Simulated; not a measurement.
Reaction (formal exchange of groups at the Si–C bond): `BSC(=C)[SiH3]` + `CC=O` → `CC(=O)[SiH3]` + `BSC=C`

Computed with an electronic-structure code on PBE0-D4/def2-TZVP structures; ΔE is electronic, products minus reactants. CCSD(T)/CBS adds triple-zeta CCSD(T) − MP2 to the extrapolated MP2 energy (def2 sets, frozen cores). This one scheme is used for every species. Functionals use def2-TZVPP. Each species was taken in one conformer, which may not be the lowest.

`BSC(=C)[SiH3]`:

Z-matrix (Å, degrees):
```
Si
C 1 1.873
H 1 1.484 2 111.3
H 1 1.486 2 105.9 3 -119.0
H 1 1.484 2 111.3 3 122.0
S 2 1.768 1 122.7 3 -61.2
C 2 1.334 1 120.3 3 118.9
B 6 1.753 2 107.8 1 0.2
H 7 1.085 2 120.9 1 -0.0
H 7 1.087 2 122.2 1 180.0
H 8 1.191 6 115.1 2 -180.0
H 8 1.191 6 122.5 2 0.0
```

`CC=O`:

Z-matrix (Å, degrees):
```
C
C 1 1.494
H 1 1.089 2 111.0
H 1 1.095 2 109.4 3 121.8
H 1 1.095 2 109.4 3 -121.8
O 2 1.200 1 124.8 3 -0.1
H 2 1.113 1 115.0 3 179.9
```

`CC(=O)[SiH3]`:

```xyz
10

C     0.926   -0.796   -0.871
C    -0.429   -0.266   -0.503
O    -1.419   -0.518   -1.150
Si   -0.663    0.868    1.051
H     1.331   -1.380   -0.038
H     0.868   -1.411   -1.770
H     1.618    0.039   -1.027
H    -1.215    2.162    0.580
H     0.616    1.103    1.775
H    -1.632    0.197    1.952
```

`BSC=C`:

```xyz
9

B     0.432   -2.063   -0.046
S    -0.743   -0.818   -0.435
C     0.006    0.684    0.080
C    -0.595    1.857   -0.050
H     1.474   -1.781    0.461
H     0.119   -3.179   -0.317
H     0.997    0.583    0.511
H    -1.586    1.951   -0.481
H    -0.104    2.766    0.278
```

```tsv
level	ΔE (kJ/mol)
r2SCAN-D4	19.9
SCS-MP2/def2-TZVPP	27.1
```

What does CCSD(T)/CBS give? (An estimate is asked.)

The calculation gave: +24.4 kJ/mol. The listed levels differ from it by -4.5, 2.7 kJ/mol.

Largest T1 diagnostic among the species: 0.015.

From PBE to PBE0 (25 % exact exchange), in def2-TZVPP and without D4, ΔE moves by +4.9 kJ/mol. The D4 term adds +7.1 kJ/mol with B3LYP and +3.9 kJ/mol with PBE0; it sums over pairs of atoms, weighted by their polarisabilities, and B3LYP, whose exchange is more repulsive, gets the larger term.

B3LYP here is the variant with VWN-RPA as its local correlation; programs differ in this.

CCSD(T)/CBS has its own doubt, a few kJ/mol and more with outer-core shells, so smaller differences from it don't rank the levels.

Wall-clock times of runs on species here (7 to 12 atoms): PBE0-D4/def2-TZVPP single point (4 runs), 0.75 to 4.2 s each; r2SCAN-D4/def2-TZVPP single point (4 runs), 1.6 to 6.5 s each; PBE0-D4/def2-TZVP relaxation (4 runs), 12 to 37 s each; CCSD(T)/def2-TZVPP single point (4 runs), 8.5 s to 3.3 min each; PBE0-D4/def2-TZVP vibrational analysis (3 runs), 21 s to 1.8 min each. They ran on 2 to 4 threads of various AMD EPYC, Arm Neoverse and Intel Xeon processors. The hosts were shared, so the times are rough. The program was a development build.
